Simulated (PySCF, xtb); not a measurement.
Ge(H)2(Cl)(Et) (C2H7ClGe), SMILES [GeH2]([Cl])[CH2]C. Other conformers were not sampled.

Harmonic wavenumbers (cm⁻¹) from GFN2-xTB run with xtb at its own minimum, in rising order: 54, 122, 207, 247, 372, 419, 541, 605, 657, 737, 820, 964, 1005, 1065, 1228, 1251, 1414, 1456, 1497, 1500, 1852, 1915, 2955, 2974, 3011, 3014, 3022.

**Question.** What does PBE-D3(BJ)/def2-SVP (PySCF) give at its own minimum? (An estimate is asked for; the answer gives what the named calculation found.)

**Answer.** 69, 130, 217, 260, 400, 460, 563, 619, 676, 754, 836, 941, 957, 1034, 1194, 1206, 1345, 1381, 1423, 1428, 2071, 2086, 2968, 2979, 3036, 3053, 3064. Paired by order, the mean absolute difference is 44 cm⁻¹ and the zero-point energies are 49.9 and 50.2 kcal/mol.
